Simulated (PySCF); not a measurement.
All values below come from TPSSh-D3(BJ)/def2-TZVP // BP86-D3(BJ)/def2-SVP (PySCF 2.14.0). All species are isolated molecules in the gas phase. One relaxed conformer stands for a flexible species; it need not be the lowest. 

Reference species: [Zn(CH3)2] (neutral, multiplicity 1).

* **coordination number**: 2
* **LUMO**: -0.09 eV

Changed species: [Zn(CH3)(N(CH3)2)] (1 of 2 CH3 replaced by N(CH3)2; the reference has 0 of 2 CH3 replaced by N(CH3)2).

Question: What does the change do to the coordination number and LUMO?

Answer: the coordination number hardly moves; the LUMO falls by 0.19 eV, to -0.28 eV.
